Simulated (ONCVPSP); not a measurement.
Which setting gave this result? (curium (Cm), ONCV)

Base potential:

```json
{
  "Element": "Cm",
  "Generator": "ONCVPSP 4.0.1",
  "Type": "optimised norm-conserving Vanderbilt (ONCV)",
  "Functional": "PBEsol",
  "Relativity": "fully relativistic",
  "Frozen core": "[Xe] 4f14 5d10",
  "Valence charge": "18",
  "Reference configuration": "5f7 6s2 6p6 6d1 7s2",
  "Partial waves": "6s+7s: rc 2.60 bohr, ncon 4, nbas 8, qcut 5.3 1/bohr, 3 projectors, debl 0.4 Ha; 6p: rc 1.85 bohr, ncon 4, nbas 8, qcut 4.3 1/bohr, 2 projectors, debl 1.2 Ha; 6d: rc 4.00 bohr, ncon 4, nbas 9, qcut 4.5 1/bohr, 1 projector; 5f: rc 1.50 bohr, ncon 3, nbas 7, qcut 11.4 1/bohr, 2 projectors, debl 0.6 Ha",
  "Local potential": "polynomial inside 1.25 bohr (lpopt 5, dvloc0 4 Ha)",
  "Core correction": "Teter function fitted to the true core (icmod 2), fcfact 0.65"
}
```

Open shells are filled in proportion to 2j + 1.

Cutoffs, loose and tight: the cutoffs (Ha) at which the residual kinetic energy of the hardest occupied pseudo-wave falls to 1 and 0.1 mHa per electron. They do not see the model core or the augmentation charge, which bear on the density cutoff. Test errors are all-electron minus pseudo excitation energies from the reference, over the configurations 5f7 6s2 6p6 6d1 7s1; 5f7 6s2 6p6 6d1 7s0; 5f7 6s2 6p6 6d0 7s0; 5f6 6s2 6p6 6d2 7s2; variants that change the core or the reference have their own tests.

Only the scale of all radii but the core radius (base = 1) is moved:

| scale of all radii but the core radius (base = 1) | cutoff, loose | cutoff, tight | bound ghosts | largest test error (meV) |
| --- | --- | --- | --- | --- |
| 0.78 | 88 Ha | 102 Ha | s, p3/2, d5/2, d3/2, p1/2 | -1.8 over the solved tests; 2 of 4 tests not solved or not reliable |
| 1 | 50 Ha | 58 Ha | none | -45 over the solved tests; 1 of 4 tests not solved or not reliable |
| 1.12 | 47 Ha | 52 Ha | none | -51 over the solved tests; 1 of 4 tests not solved or not reliable |
| 1.2 | 44 Ha | 49 Ha | none | -67 over the solved tests; 1 of 4 tests not solved or not reliable |
| 1.29 | 41 Ha | 46 Ha | none | -93 over the solved tests; 1 of 4 tests not solved or not reliable |

Problem. One more run gave cutoff, loose: 60 Ha; cutoff, tight: 73 Ha; bound ghosts: s; largest test error (meV): -42 over the solved tests; 1 of 4 tests not solved or not reliable. Which value of the scale of all radii but the core radius (base = 1) was used?

Solution. 0.92. The loose cutoff moves one way along this sweep, from 88 Ha at 0.78 to 41 Ha at 1.29, which places the run between 0.78 and 1.

Run times: 7 timed runs behind this took 12 to 13 s of wall time each (median 12 s), on one thread (processor not recorded).
